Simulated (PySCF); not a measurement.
The aim was a calculation of H₂BFS₂, singlet, at a GFN2-xTB geometry with PBE0/6-31G, TDA (PySCF).

The PySCF input:
```python
from pyscf import gto, scf, dft, tdscf

mol = gto.Mole()
mol.atom = '''
    B    -0.33769502   -0.17264579   -0.01186706
    F    -1.51149159   -0.77274655   -0.05311588
    S    -0.22763847    1.44754338   -0.79788070
    H     1.05430138    1.69941210   -0.54902815
    S     0.99490062   -1.05528239    0.82484334
    H     1.96140358   -0.15763998    0.65500414
'''
mol.basis = '6-31g'
mol.verbose = 4
mol.build()

mf = dft.RKS(mol)
mf.xc = 'pbe0'
mf.kernel()
td = mf.TDA()
td.nstates = 5
td.analyze()
td.kernel()
```

It wrote (shortened):

```
direct_scf_tol = 1e-13
XC library pyscf.dft.libxc version 7.1.2
    S. Lehtola, C. Steigemann, M. J. T. Oliveira, and M. A. L. Marques,  SoftwareX 7, 1–5 (2018)
XC functionals = pbe0
    C. Adamo and V. Barone,  J. Chem. Phys. 110, 6158 (1999)
    M. Ernzerhof and G. E. Scuseria,  J. Chem. Phys. 110, 5029 (1999)
radial grids:
    Treutler-Ahlrichs [JCP 102, 346 (1995); DOI:10.1063/1.469408] (M4) radial grids

becke partition: Becke, JCP 88, 2547 (1988); DOI:10.1063/1.454033
pruning grids: <function nwchem_prune>
grids dens level: 3
symmetrized grids: False
atomic radii adjust function: <function treutler_atomic_radii_adjust>
small_rho_cutoff = 0
Set gradient conv threshold to 3.16228e-05
Initial guess from minao.
tot grids = 85688
init E= -922.326121685706
  HOMO = -0.299635127306764  LUMO = -0.0319318694945057  gap/eV = 7.28458
cycle= 1 E= -921.77596346581  delta_E= 0.55  |g|= 0.529  |ddm|= 2.52
  HOMO = -0.281559411958106  LUMO = -0.0215310118143899  gap/eV = 7.07573
cycle= 2 E= -921.720910414564  delta_E= 0.0551  |g|= 0.822  |ddm|= 1.55
  HOMO = -0.287568050952909  LUMO = -0.0153379311014938  gap/eV = 7.40776
cycle= 3 E= -921.84408750814  delta_E= -0.123  |g|= 0.0744  |ddm|= 0.848
  HOMO = -0.295647698359887  LUMO = -0.0130479205818608  gap/eV = 7.68993
cycle= 4 E= -921.845664895326  delta_E= -0.00158  |g|= 0.0171  |ddm|= 0.135
  HOMO = -0.2935561680319  LUMO = -0.0142794915211879  gap/eV = 7.59951
cycle= 5 E= -921.845741831783  delta_E= -7.69e-05  |g|= 0.0051  |ddm|= 0.0306
  HOMO = -0.29343009368006  LUMO = -0.0131422021369931  gap/eV = 7.62702
cycle= 6 E= -921.845752133193  delta_E= -1.03e-05  |g|= 0.000767  |ddm|= 0.0114
  HOMO = -0.293596045695966  LUMO = -0.0133981423335134  gap/eV = 7.62457
cycle= 7 E= -921.845752354385  delta_E= -2.21e-07  |g|= 8.59e-05  |ddm|= 0.00159
  HOMO = -0.293574605290853  LUMO = -0.0133860865187989  gap/eV = 7.62432
cycle= 8 E= -921.845752357417  delta_E= -3.03e-09  |g|= 1.89e-05  |ddm|= 0.000246
  HOMO = -0.293575898307258  LUMO = -0.0133856195904669  gap/eV = 7.62437
cycle= 9 E= -921.845752357503  delta_E= -8.64e-11  |g|= 7.63e-07  |ddm|= 3.24e-05
  HOMO = -0.293575908725675  LUMO = -0.0133854918423024  gap/eV = 7.62437
Extra cycle  E= -921.845752357505  delta_E= -1.36e-12  |g|= 9.02e-07  |ddm|= 2.35e-06
converged SCF energy = -921.845752357505
Traceback (most recent call last):
  File "input.py", line 21, in <module>
  File "site-packages/pyscf/tdscf/rhf.py", line 416, in analyze
TypeError: unsupported operand type(s) for *: 'NoneType' and 'float'
```

Question: Why isn't this the intended calculation, and what should change?

Answer: td.analyze() was called ahead of td.kernel(). The run stops with an error: `TypeError: unsupported operand type(s) for *: 'NoneType' and 'float'`. Mend: kernel first.
```diff
 td.nstates = 5
+td.kernel()
 td.analyze()
-td.kernel()
```
The mended run converges to -921.84575 Eh.
